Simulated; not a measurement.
`[SiH3]NC(Cl)=[Se]` + `CCSS` → `CCSS[SiH3]` + `NC(Cl)=[Se]`  (ligand exchange at the Si–N bond)

Program: an electronic-structure code. Geometries: PBE0-D4/def2-TZVP. ΔE: electronic, gas phase. CCSD(T)/CBS adds triple-zeta CCSD(T) − MP2 to the extrapolated MP2 energy (def2 sets, frozen cores). DFT in def2-TZVPP. For Se outer-core shells are correlated without core-valence functions, which leaves a few kJ/mol of doubt a bond. Scalar relativity is left out up to krypton. Each species was taken in one conformer, which may not be the lowest.

| level | ΔE (kJ/mol) |
| --- | --- |
| B97M-V | -13.7 |
| CCSD/CBS(def2) | -9.6 |

(1) What does CCSD(T)/CBS give? (Estimate.)

Largest T1 diagnostic among the species: 0.016.

Results:

(1) The program gave: -10.3 kJ/mol. The listed levels differ from it by -3.4, 0.7 kJ/mol.

Leaving LDA and LC-ωPBE aside and taking each functional with its dispersion term where it has one, the values, not all of them listed here, spread over 11.2 kJ/mol, from PBE-D4 to CAM-B3LYP-D4. At CCSD(T), def2-SVP lies +3.3 kJ/mol from the extrapolated value and def2-TZVPP +3.1 kJ/mol.

CCSD(T)/CBS has its own doubt, a few kJ/mol and more with outer-core shells, so smaller differences from it don't rank the levels.

Wall times of runs on species here (6 to 13 atoms): LC-wPBE/def2-TZVPP single point (4 runs), 2.5 to 9.1 s each; CCSD(T)/def2-TZVPP single point (4 runs), 62 s to 7 min each. They ran on 2 to 4 threads of various AMD EPYC, Arm Neoverse and Intel Xeon processors (where recorded). Some hosts were shared, and the program was a development build.
